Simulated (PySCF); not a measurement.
Run record: geometry optimisation, Mo(H2S)(CO)5, `[O+]#[C-]->[Mo](<-[SH2])(<-[C-]#[O+])(<-[C-]#[O+])(<-[C-]#[O+])<-[C-]#[O+]`.

Method: PBE0-D3(BJ)/def2-SVP geometry optimisation, gas phase, def2 core potentials past Kr (PySCF 2.14.0). Start geometry: GFN2-xTB. The input is one job of a driver script: a line of settings, then coordinates in Å.

Input:
```
{"job": {"xc": "PBE0", "basis": "def2-SVP", "d3": "d3bj", "grid": 1, "maxiter": 30, "shake": 0.03, "kind": "geom"}, "charge": 0, "multiplicity": 1}
Mo     0.186460    -0.073720    -0.224990
S      0.102760    -0.012880     2.465430
H     -0.872760     0.931110     2.624190
H     -0.663700    -0.976510     2.637820
C      0.108190    -0.016290    -2.214850
O      0.090400     0.018430    -3.328890
C      2.124120    -0.004880    -0.211720
O      3.275460     0.017880    -0.256320
C     -1.844940     0.023780    -0.200630
O     -2.983380     0.004510    -0.291910
C      0.117970     1.961540    -0.203220
O      0.183530     3.108210    -0.244180
C      0.052660    -1.933610    -0.261630
O      0.103800    -3.091380    -0.245870
```

**Question.** Give the output.

**Answer.** 
```
step   0  E = -1033.04291415  max force = 0.093373
step   1  E = -1033.07495550  max force = 0.026344
step   2  E = -1033.07742904  max force = 0.006416
step   3  E = -1033.07771222  max force = 0.005103
step   4  E = -1033.07804191  max force = 0.002059
step   5  E = -1033.07812046  max force = 0.000976
step   6  E = -1033.07814640  max force = 0.000492
step   7  E = -1033.07815279  max force = 0.000204
optimisation converged
```

Energies in Eh; «max force» is the largest Cartesian gradient component in Eh/bohr.

**Question.** How much energy does the optimisation release, in kcal/mol?

**Answer.** E(step 0) − E(last step) = 0.035239 Eh, which is 22.1 kcal/mol.

Summary of the converged run: final energy -1033.07815 Eh after 7 steps; dipole 4.53 D.

**Question.** Where do the atoms end?

**Answer.** 0.095 Å rms from the input after alignment:
```
atom  x, y, z in Å
Mo1    0.1094    0.0031   -0.2180
S2     0.1325    0.0066    2.3751
H3    -0.7941    0.9232    2.7403
H4    -0.6650   -1.0223    2.7453
C5     0.1427    0.0075   -2.1946
O6     0.1559    0.0098   -3.3438
C7     2.1568   -0.0101   -0.2097
O8     3.3000   -0.0191   -0.2461
C9    -1.9312    0.0173   -0.2621
O10   -3.0754    0.0264   -0.3073
C11    0.1270    2.0467   -0.2356
O12    0.1365    3.1908   -0.2707
C13    0.0967   -2.0399   -0.2455
O14    0.0887   -3.1839   -0.2841
```

Hardware: Arm Neoverse V2, one thread, on a shared host. Cost: 4.1 min, 0.98 GiB resident at most.
Labels such as C1 count atoms from 1, the log's own numbers from 0.
